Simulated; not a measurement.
Results of a calculation; reference values are marked as such.
Rb IV, 34 electrons, occupied as [Ar] 3d10 4s2 4p2 4f2 (not the ground configuration). Level of theory: scalar-relativistic Kohn-Sham, r2SCAN, spin-unpolarised, spherical densities, finite nucleus; meta-GGA in the generalised Kohn-Sham scheme; Fermi nuclear charge, rms radius 4.2036 fm (a radial shooting solver on a logarithmic mesh with Libxc functionals).

Radial electron density D(r) = 4 pi r^2 rho(r):

| r (bohr) | D(r) (e/bohr) |
|---|---|
| 0.002797 | 3.385 |
| 0.00323 | 4.326 |
| 0.003731 | 5.501 |
| 0.004309 | 6.954 |
| 0.004976 | 8.735 |
| 0.005747 | 10.89 |
| 0.006637 | 13.45 |
| 0.007665 | 16.45 |
| 0.008852 | 19.89 |
| 0.01022 | 23.72 |
| 0.01181 | 27.86 |
| 0.01363 | 32.15 |
| 0.01575 | 36.37 |
| 0.01819 | 40.21 |
| 0.021 | 43.33 |
| 0.02426 | 45.41 |
| 0.02801 | 46.18 |
| 0.03235 | 45.58 |
| 0.03736 | 43.81 |
| 0.04315 | 41.40 |
| 0.04983 | 39.19 |
| 0.05755 | 38.15 |
| 0.06646 | 39.08 |
| 0.07676 | 42.22 |
| 0.08864 | 47.02 |
| 0.1024 | 52.00 |
| 0.1182 | 55.21 |
| 0.1355 | 55.10 |
| 0.1564 | 51.11 |
| 0.1807 | 44.23 |
| 0.2086 | 37.00 |
| 0.241 | 32.29 |
| 0.2783 | 31.73 |
| 0.3214 | 34.63 |
| 0.3712 | 38.18 |
| 0.4286 | 39.14 |
| 0.495 | 35.85 |
| 0.5717 | 28.94 |
| 0.6603 | 20.69 |
| 0.7625 | 13.49 |
| 0.8806 | 8.690 |
| 1.017 | 6.197 |
| 1.175 | 5.050 |
| 1.356 | 4.251 |
| 1.567 | 3.318 |
| 1.809 | 2.306 |
| 2.089 | 1.476 |
| 2.413 | 0.9767 |
| 2.787 | 0.7520 |
| 3.218 | 0.6520 |
| 3.717 | 0.5582 |
| 4.293 | 0.4269 |
| 4.957 | 0.2748 |
| 5.725 | 0.1427 |
| 6.612 | 0.05747 |
| 7.636 | 0.01730 |
| 8.819 | 0.003746 |
| 10.18 | 0.0005600 |

D(r) has 3 maxima, at r = 0.0282, 0.126, 0.415 bohr, and minima at 0.0580, 0.263 bohr, inside which lie 2.05, 11.03 electrons.

Timing: the run behind this took 0.1 s (wall time) on one thread (processor not recorded).
